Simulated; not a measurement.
Saddle point of CH7ClOSi, closed shell (CH₆OSi ([CH3][SiH2][OH]) + HCl → CH₅ClSi ([CH3][SiH2][Cl]) + H₂O; bonds formed: Si1–Cl7, O2–H6; bonds broken: Si1–O2, H6–Cl7), PBE0-D4/def2-TZVP structure:

```
11
angstrom
Si -0.3483 0.3558 -0.5654
O 1.2207 0.6752 0.5059
H -0.4639 -0.3758 -1.8512
H -1.3366 1.4105 -0.2671
C -0.7796 -1.0454 0.6353
H 1.7766 1.2156 -0.1155
Cl 0.9619 1.9063 -1.8058
H 1.6740 -0.0928 0.8737
H -0.8189 -0.7371 1.6838
H -0.1095 -1.9082 0.5487
H -1.7764 -1.4039 0.3576
```

Energies are electronic, without zero-point energy. Barriers and step energies count from the start structure reached by relaxing down the imaginary mode; all methods use the PBE0-D4 structures, on which another method's saddle can fall below an end. Computed with an electronic-structure code (basis: def2-TZVPP, with def2-QZVPP for the basis limit); correlated methods freeze the cores. B3LYP uses VWN-RPA correlation. Extrapolation: Hartree–Fock as exp(−7.88 √X), correlation as X^−2.97.

| method | barrier (kcal/mol) | step energy (kcal/mol) |
| --- | --- | --- |
| SPW92 | 17.71 | 1.42 |
| PBE-D4 | 22.16 | -1.06 |
| BLYP-D4 | ? | 0.56 |
| r2SCAN-D4 | 24.00 | -0.11 |
| B97M-V | 26.24 | -0.09 |
| PBE0-D4 | 23.59 | -1.10 |
| B3LYP-D4 | 26.97 | 0.51 |
| r2SCAN0-D4 | 24.66 | -0.35 |
| BHLYP-D4 | 28.48 | 0.51 |
| CAM-B3LYP-D4 | 27.64 | 1.55 |
| wB97X-V | 25.99 | -0.33 |
| wB97M-V | ? | -0.69 |
| B2PLYP | 27.72 | 0.71 |
| PBE-QIDH | ? | -0.55 |
| RPA on PBE | 28.23 | 0.62 |
| HF | 34.86 | 0.46 |
| MP2 | 26.59 | 0.00 |
| CCSD | 28.86 | 0.47 |
| CCSD(T) | 27.49 | 0.34 |

Question: Fill in the withheld barriers. (An estimate is asked for; the value comes from the calculation.)

Answer: Computed: BLYP-D4 26.08; wB97M-V 24.33; PBE-QIDH 25.15 kcal/mol. Each is the energy of the saddle less that of the start structure, by the same method.

For comparison, the barrier by CCSD(T) at an estimated basis limit (MP2 extrapolated from triple and quadruple zeta, plus CCSD(T) − MP2 in triple zeta) is 25.86 kcal/mol.

No T1 diagnostic of these runs exceeds 0.010.

Hydrogen chloride, the by-product of chloride precursors, can attack films and sites by steps of this kind.

Labels in which every atom is bracketed show which atoms are joined, not bond orders.

For scale, one of the runs: CCSD(T)/def2-TZVPP, 244 basis functions, launched by `dft run in.yaml --threads 4 --pin off --events-out ev --progress --plain --max-ram 9574MiB`. Hardware: 4 CPU threads of an Arm Neoverse V1, shared host. Wall time 2.1 min; peak host memory 4.7 GiB.
